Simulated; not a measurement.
`COB(N)OC` + CH₃OH → `COB(OC)OC` + NH₃  (ligand exchange at a B–N bond)

Gas-phase electronic energies from the program, PBE0-D4/def2-TZVP geometries. CBS: MP2 limit from def2 TZ/QZ plus the TZ coupled-cluster correction, frozen cores. This one scheme is used for every species. Functionals use def2-TZVPP. HSE06 is defined as in plane-wave codes. Each species was taken in one conformer, which may not be the lowest.

Is it downhill or uphill in electronic energy at CCSD(T)/CBS, and by how much? (Estimate.)

The program gave: Downhill: ΔE = -0.40 eV.

What do these levels give: revPBE-D4, BLYP-D4, B97M-V, ωB97M-V, B2PLYP, BLYP, r2SCAN, r2SCANh, HSE06, HF/def2-SVP, CCSD/def2-TZVPP, MP2/CBS(def2)? (Best estimate.)

Computed: revPBE-D4 -0.35, BLYP-D4 -0.39, B97M-V -0.43, ωB97M-V -0.39, B2PLYP -0.39, BLYP -0.36, r2SCAN -0.38, r2SCANh -0.38, HSE06 -0.33, HF/def2-SVP -0.45, CCSD/def2-TZVPP -0.41, MP2/CBS(def2) -0.38 eV.

Largest T1 diagnostic among the species: 0.012.

At CCSD(T), def2-SVP lies −0.09 eV from the extrapolated value and def2-TZVPP −0.02 eV. Leaving LDA and LC-ωPBE aside and taking each functional with its dispersion term where it has one, the values, not all of them listed here, spread over 0.08 eV, from B97M-V to PBE-D4.

Wall times of runs on species here: PBE0-D4/def2-TZVP vibrational analysis (4 runs), 7.5 s to 3.2 min each. They ran on 2 to 8 threads of AMD EPYC 7R13 or Arm Neoverse V1 (where recorded), plus one NVIDIA H100 GPU for one of the runs. Some shared hosts and GPUs; development build.
